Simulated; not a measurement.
Two isomers of C3H11BSi: A = `BC[SiH2]CC`, B = `CB(C)C[SiH3]`.

Gas-phase electronic energies from the program, PBE0-D4/def2-TZVP geometries. CBS: MP2 limit from def2 TZ/QZ plus the TZ coupled-cluster correction, frozen cores. Functionals use def2-TZVPP. B3LYP here is the variant with VWN-RPA as its local correlation; programs differ in this. Each species was taken in one conformer, which may not be the lowest.

(1) Which is lower in electronic energy at CCSD(T)/CBS, and by how much? (An estimate is asked.)

(2) Give E(B) − E(A) in kJ/mol with B3LYP, r2SCAN-D4, MP2/def2-TZVPP, PBE-D4, PBE0-D4, B2PLYP, ωB97M-V. (Best estimate.)

Largest T1 diagnostic: 0.010.

## Answers

(1) The program gave: B, by 66.7 kJ/mol.

(2) The program gave: B3LYP -70.2, r2SCAN-D4 -73.6, MP2/def2-TZVPP -66.8, PBE-D4 -71.5, PBE0-D4 -70.8, B2PLYP -68.5, ωB97M-V -68.6. None reverses the order clearly.

Wall times of runs on species here (16 atoms): PBE-D4/def2-TZVPP single point (2 runs), 3.7 to 4.3 s each; CCSD(T)/def2-TZVPP single point (2 runs), 19 to 21 min each. They ran on 4 threads of Arm Neoverse V1. The hosts were shared, so the times are rough. The program was a development build.
